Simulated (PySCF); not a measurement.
These 6 structures share the formula C5H14GaN. Method: PBE0-D3(BJ)/def2-SVP geometry optimisation, gas phase in PySCF 2.14.0. Energies are electronic, without zero-point or thermal terms, for one conformer each. No frequencies were run at this level. Point groups hold within 0.08 Å.

Question: Rank from lowest to highest electronic energy at this level (kJ/mol).
A. `[CH3:1][CH2:2]/[CH:3]=[C:4](\[CH3:5])[GaH2-:6][NH3+:7]` with C1–C2–C3–C4 -174°, C3–C4–Ga6–N7 100°
B. `[CH3:1][N+:2]([CH3:3])([GaH3-:4])[CH:5]1[CH2:6][CH2:7]1` with C1–N2–C5–C6 83°
C. `[CH2:1]=[CH:2][CH2:3][N+:4]([CH3:5])([CH3:6])[GaH3-:7]` with C1–C2–C3–N4 113°, C2–C3–N4–C5 -63°
D. `[CH3:1][N+:2]1([CH3:3])[CH2:4][CH2:5][CH2:6][GaH2-:7]1` with C1–N2–C4–C5 75°, N2–C4–C5–C6 55°, C4–C5–C6–Ga7 -35°, C5–C6–Ga7–N2 10°
E. `[CH3:1][CH2:2][C@@H:3]1[CH2:4][C@H:5]1[GaH2-:6][NH3+:7]` with C1–C2–C3–C4 152°, C4–C5–Ga6–N7 132°
F. `[CH2:1]=[CH:2][CH2:3][C@@H:4]([CH3:5])[GaH2-:6][NH3+:7]` with C1–C2–C3–C4 -112°, C2–C3–C4–C5 -72°, C3–C4–Ga6–N7 159°

Answer: D (0.0), A (31.5), E (31.8), F (53.7), B (119.2), C (120.1).

Neighbours about 10 kJ/mol apart or less (CC/C=[C](\C)[GaH2-][NH3+] and CC[C@@H]1C[C@H]1[GaH2-][NH3+]; C[N+](C)([GaH3-])C1CC1 and C=CC[N+](C)(C)[GaH3-]) can change places with a better method, another conformer or zero-point energy.

```csv
SMILES,E (Eh),E rel (kJ/mol),dipole (D),point group,"A, B, C (MHz)"
C[N+]1(C)CC[CH2][GaH2-]1,-2177.58887,0.0,4.13,C1,"2242, 1698, 1244"
CC/C=[C](\C)[GaH2-][NH3+],-2177.57686,31.5,4.98,C1,"2962, 744.7, 708.4"
CC[C@@H]1C[C@H]1[GaH2-][NH3+],-2177.57677,31.8,4.82,C1,"2580, 1038, 788.5"
C=CC[C@@H](C)[GaH2-][NH3+],-2177.56842,53.7,5.13,C1,"2609, 1141, 891.5"
C[N+](C)([GaH3-])C1CC1,-2177.54346,119.2,4.61,near Cs,"2226, 1368, 1124"
C=CC[N+](C)(C)[GaH3-],-2177.54314,120.1,5.02,C1,"3334, 866.7, 826.4"
```

Q: How do the relative energies change in single points at PBE0/pcSseg-1 (no added dispersion term) on the same geometries?

A: 
```
                       SMILES  PBE0-D3(BJ)/def2-SVP (kJ/mol)  PBE0/pcSseg-1 (kJ/mol)  shift
     C[N+]1(C)CC[CH2][GaH2-]1                            0.0                     0.0    0.0
    CC/C=[C](\C)[GaH2-][NH3+]                           31.5                    21.1  -10.4
CC[C@@H]1C[C@H]1[GaH2-][NH3+]                           31.8                    29.0   -2.8
   C=CC[C@@H](C)[GaH2-][NH3+]                           53.7                    46.0   -7.7
       C[N+](C)([GaH3-])C1CC1                          119.2                   121.1   +1.9
        C=CC[N+](C)(C)[GaH3-]                          120.1                   113.5   -6.6
```

Each column counts from its own lowest isomer. The lowest isomer stays, but the order above it changes; the largest shift is 10.4 kJ/mol.

Wall time of the runs with 21 atoms in the input: PBE0/pcSseg-1 NMR shielding (6 runs), 77 s to 2.7 min each; PBE0-D3(BJ)/def2-SVP geometry optimisation (6 runs), 4.6 to 8.5 min each. They ran on one thread of various AMD EPYC, Arm Neoverse and Intel Xeon processors (where recorded). Each time covers all that its run computed. Some hosts were shared with other jobs.
